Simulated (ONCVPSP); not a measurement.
# Configuration tests for B (ONCV)

- Element: B
- Generator: ONCVPSP 4.0.1
- Type: optimised norm-conserving Vanderbilt (ONCV)
- Functional: BLYP
- Relativity: scalar-relativistic
- Frozen core: [He]
- Valence charge: 3
- Reference configuration: 2s2 (charge +1)
- Partial waves: 2s: rc 1.20 bohr, ncon 4, nbas 7, qcut 5.2 1/bohr, 2 projectors, debl 1.5 Ha; p scattering state at 0.12 Ha: rc 1.10 bohr, ncon 3, nbas 7, qcut 7.6 1/bohr, local; d scattering state at 0.16 Ha: rc 1.10 bohr, ncon 4, nbas 9, qcut 8.5 1/bohr, 2 projectors, debl 2.1 Ha
- Local potential: the p channel
- Core correction: none

In the p channel the program set the typed energies aside and used 0.050 Ha.

Energies are relative to the spin-unpolarised reference configuration 2s2; without spin polarisation the order of configurations can differ from experiment. Not all tests gave a result: 1 of 4 tests not solved or not reliable.

| valence configuration | charge | ΔE all-electron (eV) | error AE − PS (meV) |
| --- | --- | --- | --- |
| 2s2 2p1 | 0 | -8.173 | +25 |
| 2s1 | +2 | 25.350 | +47 |
| 2s2 2p0.5 | +0.5 | -5.316 | +9.2 |

Levels in the configuration 2s2 2p0.5:

```csv
level,all-electron (eV),pseudo (eV)
2s,-13.999,-14.000
2p,-8.038,-8.073
```

Time and hardware: the ONCVPSP run behind this took 2.9 s of wall time on one thread (processor not recorded).
